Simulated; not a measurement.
Computed with an electronic-structure code on PBE0-D4/def2-TZVP structures; ΔE is electronic, products minus reactants. CBS: MP2 limit from def2 TZ/QZ plus the TZ coupled-cluster correction, frozen cores. This one scheme is used for every species. One conformer a species, not always the lowest.

Consider the ligand exchange at the Si–C bond: `CC(C)(C)C[Si](C)(F)F` + H–F → `C[Si](F)(F)F` + `CC(C)(C)C`.

`CC(C)(C)C[Si](C)(F)F`:

```xyz
23

C     0.965   -0.551   -2.134
C     0.148   -0.686   -0.850
C     0.654   -1.894   -0.066
C    -1.320   -0.891   -1.216
C     0.326    0.605   -0.029
Si   -0.519    0.849    1.604
C    -0.122    2.475    2.385
F    -2.105    0.745    1.447
F    -0.122   -0.308    2.632
H     2.026   -0.407   -1.912
H     0.626    0.303   -2.728
H     0.870   -1.449   -2.751
H     0.075   -2.061    0.844
H     1.701   -1.765    0.224
H     0.586   -2.797   -0.679
H    -1.714   -0.029   -1.762
H    -1.943   -1.039   -0.332
H    -1.430   -1.771   -1.856
H     0.025    1.465   -0.644
H     1.396    0.759    0.168
H     0.950    2.570    2.570
H    -0.433    3.303    1.744
H    -0.642    2.572    3.342
```

H–F:

```xyz
2

F     0.219    0.087   -0.395
H    -0.219   -0.087    0.395
```

`C[Si](F)(F)F`:

```xyz
8

C     0.167    0.903    0.369
Si   -0.142   -0.765   -0.312
F     0.883   -1.825    0.251
F    -1.590   -1.283    0.045
F    -0.016   -0.787   -1.886
H     0.074    0.896    1.456
H     1.173    1.241    0.111
H    -0.551    1.620   -0.035
```

`CC(C)(C)C`:

Z-matrix (Å, degrees):
```
C
C 1 1.526
H 1 1.094 2 111.0
H 1 1.094 2 111.1 3 120.0
H 1 1.094 2 111.0 3 -120.0
C 2 1.526 1 109.5 3 -179.9
C 2 1.526 1 109.5 3 60.1
C 2 1.526 1 109.5 3 -59.9
H 6 1.094 2 111.0 1 60.1
H 6 1.094 2 111.0 1 -179.9
H 6 1.094 2 111.0 1 -59.9
H 7 1.094 2 111.1 1 -180.0
H 7 1.094 2 111.0 1 60.0
H 7 1.094 2 111.1 1 -59.9
H 8 1.094 2 111.0 1 -180.0
H 8 1.094 2 111.0 1 60.0
H 8 1.094 2 111.0 1 -60.0
```

```tsv
species	CCSD(T)/CBS(def2) energy (Eh)
`CC(C)(C)C[Si](C)(F)F`	-725.60221
H–F	-100.39570
`C[Si](F)(F)F`	-628.55041
`CC(C)(C)C`	-197.50877
```

Task: Work out ΔE.

Result: ΔE = (-628.55041) + (-197.50877) − (-725.60221) − (-100.39570) = -0.06127 Eh = -160.9 kJ/mol.

Largest T1 diagnostic among the species: 0.011.

From BLYP to BHLYP (50 % exact exchange), in def2-TZVPP and without D4, ΔE moves by −4.5 kJ/mol. The D4 term adds +19.1 kJ/mol with B3LYP and +11.4 kJ/mol with PBE0; it sums over pairs of atoms, weighted by their polarisabilities, and B3LYP, whose exchange is more repulsive, gets the larger term. Leaving LDA and LC-ωPBE aside and taking each functional with its dispersion term where it has one, the values, not all of them listed here, spread over 30.9 kJ/mol, from B2PLYP to revPBE-D4. LDA lies +10.2 kJ/mol from PBE without D4.

B3LYP here is the variant with VWN-RPA as its local correlation; programs differ in this.

Wall times of runs on species here (2 to 23 atoms): PBE-D4/def2-TZVPP single point (4 runs), 0.2 to 15 s each on 2 to 6 threads, plus one NVIDIA H100 GPU for 2 of the runs; revPBE-D4/def2-TZVPP single point (4 runs), 0.15 to 15 s each on 2 to 6 threads, plus one NVIDIA H100 GPU for 2 of the runs; PBE0-D4/def2-TZVPP single point (4 runs), 0.15 to 15 s each on 2 to 6 threads, plus one NVIDIA H100 GPU for 2 of the runs; PBE0-D4/def2-TZVP relaxation (4 runs), 0.76 to 31 s each on 2 to 6 threads, plus one NVIDIA H100 GPU for 2 of the runs; CCSD(T)/def2-TZVPP single point (4 runs), 0.25 to 42 s each on 2 to 6 threads, plus one NVIDIA H100 GPU for 2 of the runs; PBE0-D4/def2-TZVP vibrational analysis (2 runs), 1.2 to 71 s each on 2 threads. The processor was AMD EPYC 7R13 (where recorded). Some hosts and some GPUs were shared, and the program was a development build.
